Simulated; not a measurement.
Reactions of C$_{3}$H$_{9}$BO, SMILES `CBCOC`.

Calculated with an electronic-structure code (gas phase, PBE0-D4/def2-TZVP geometries, no zero-point term in ΔE). CCSD(T)/CBS adds triple-zeta CCSD(T) − MP2 to the extrapolated MP2 energy (def2 sets, frozen cores). This one scheme is used for every species. Double bonds are as drawn, so ΔE can hold a change between cis and trans. DFT in def2-TZVPP. One conformer a species, not always the lowest. Close contacts that the SMILES don't draw, and that count in the energies: H···Al 1.95 Å in `CB[NH][AlH2]`.

| reaction | B2PLYP (kJ/mol) | PBE-D4 (kJ/mol) | CCSD(T)/CBS(def2) (kJ/mol) |
| --- | --- | --- | --- |
| `CBCOC` + `F[SiH2]NC[SiH3]` → `CBNC[SiH3]` + `COC[SiH2]F` | -56 | -60 | -53 |
| `CBCOC` + H₂O → `COCO` + `BC` | 53 | 60 | 61 |
| `CBCOC` + `[NH2][AlH2]` → `CB[NH][AlH2]` + `COC` | -108 | -113 | -111 |
| `CBCOC` + `CO[SiH](O)Cl` → `CO[SiH](Cl)OC` + `CBCO` | 26 | 25 | 25 |
| `CBCOC` + `[AlH2]/[CH]=C/Cl` → `CB/C=C/Cl` + `CO[CH2][AlH2]` | 16 | 14 | 17 |
| `CBCOC` + `[CH3][AlH][SiH3]` → `CBC` + `CO[CH2][AlH][SiH3]` | 25 | 19 | 23 |
| `CBCOC` + `CC(=O)O` → `COC(C)=O` + `BCOC` | 96 | 103 | 98 |
| `CBCOC` + `[SiH3][AlH][S][SiH3]` → `CBS[SiH3]` + `CO[CH2][AlH][SiH3]` | 67 | 60 | 69 |
| `CBCOC` + `O[SiH](O)F` → `CBO[SiH](O)F` + `COC` | -135 | -124 | -131 |
| `CBCOC` + `CBBO` → `BCOC` + `CBBOC` | 102 | 106 | 105 |

Largest T1 diagnostic: 0.015, for `CC(=O)O`.

Wall times of runs on species here (3 to 15 atoms): PBE-D4/def2-TZVPP single point (28 runs), 0.25 to 23 s each on 2 to 4 threads, plus one NVIDIA H100 GPU for one of the runs; PBE0-D4/def2-TZVP vibrational analysis (18 runs), 0.8 s to 3.4 min each on 2 to 4 threads. They ran on various AMD EPYC, Arm Neoverse and Intel Xeon processors (where recorded). Some hosts and some GPUs were shared, and the program was a development build.
